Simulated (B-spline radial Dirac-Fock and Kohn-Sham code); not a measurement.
Method: multi-electron Dirac-Fock with separately optimised hole states, Breit and Lamb-shift corrections added in first order. Computed with a radial B-spline solver. Free atoms and ions in their tabulated ground configurations, energies from the vacuum level.

Q: Order these levels by binding energy, lowest first.
A. Rh⁶⁺ 3p1/2
B. Ag⁶⁺ 3s
C. Rf⁴⁺ 4f5/2
D. Lr⁴⁺ 5s
E. Co⁷⁺ 2p3/2
F. Xe⁷⁺ 3s

A: D (572.2 eV), A (634.0 eV), C (761.5 eV), B (835.1 eV), E (959.7 eV), F (1249.3 eV).

Q: Order these levels by binding energy, lowest first.
A. Pb⁶⁺ 2p3/2
B. Lu⁶⁺ 2p1/2
C. Nd⁵⁺ 2s
D. Cu⁵⁺ 1s
E. Lv 3s
F. Re⁶⁺ 2p3/2

A: C (7211.2 eV), D (9095.8 eV), B (10450.2 eV), F (10629.5 eV), E (11938.5 eV), A (13126.6 eV).

Q: Order these levels by binding energy, lowest first.
A. Zr⁺ 4p3/2
B. No⁵⁺ 6p3/2
C. He⁺ 1s
D. Rn³⁺ 5d5/2
E. Pm²⁺ 5s
F. Pm³⁺ 5p1/2

A: A (44.61 eV), C (54.43 eV), F (56.85 eV), E (63.51 eV), D (83.71 eV), B (86.81 eV).
